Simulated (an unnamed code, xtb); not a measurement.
A geometry optimisation of C2H7CuSi with r2SCAN-D4/def2-SVP

The starting geometry of this gas-phase singlet has its atoms placed at random.

```xyz
11

C    -0.1729   -1.6095    0.8728
C    -1.1418   -0.0376    1.6996
Cu    1.3322   -0.2298    0.2666
Si   -0.6987    0.0482   -2.0475
H    -0.5555   -1.5190   -1.3422
H     0.2358    1.6400    0.6696
H     1.2851    1.8518    0.8181
H     0.4324   -1.8036    1.8257
H     0.6038   -0.8731    2.3607
H     1.2737    0.6673   -1.3125
H     1.0427    0.9730    1.7062
```

Problem. One run relaxed it with r2SCAN-D4/def2-SVP. What is a likely outcome?

Solution. It loosens into C2H5CuSi + H2, which stay close as a complex. Distances that change by over a tenth: Cu3–H11 (1.90 → 1.53 Å), Si4–H5 (1.72 → 1.48 Å). Contacts that open: C1–Cu3 (2.13 → 2.72 Å), Cu3–H10 (1.82 → 3.22 Å). Contacts that close: C1–C2 (2.02 → 1.32 Å), C1–H9 (1.83 → 1.11 Å), C2–Cu3 (2.87 → 2.02 Å), C2–Si4 (3.77 → 1.74 Å), Cu3–Si4 (3.09 → 2.32 Å), Si4–H10 (2.19 → 1.48 Å), H6–H7 (1.08 → 0.76 Å).

The energy falls by 15.90 eV over 50 steps:

```tsv
step	E − E(last) (eV)
1	15.895
6	5.080
12	2.763
17	1.525
23	0.730
28	0.512
34	0.057
39	0.002
45	0.000
50	0.000
```

Final geometry (Å):

```xyz
11

C    -0.3960   -1.2290    1.7958
C    -0.2102   -0.8947    0.5284
Cu    1.6163   -0.0355    0.3988
Si   -0.0384   -0.4957   -1.1557
H     0.3288   -1.5495   -2.1321
H     0.2319    2.6446    1.4229
H     0.7442    2.1476    1.1532
H    -1.3127   -1.7276    2.1468
H     0.3577   -1.0267    2.5793
H    -0.7047    0.7140   -1.6960
H     3.0197    0.5601    0.4756
```

From the same start GFN2-xTB ends elsewhere, in pieces: C2H3CuSi + H2 + H2.

From so rough a start the end depends on the optimiser's path, so another program may land elsewhere. No frequencies were run, so the end isn't proven a minimum. Run with the unnamed code, 85 s on 2 threads of Intel(R) Xeon(R) 6975P-C (Granite Rapids), with other jobs on the host.
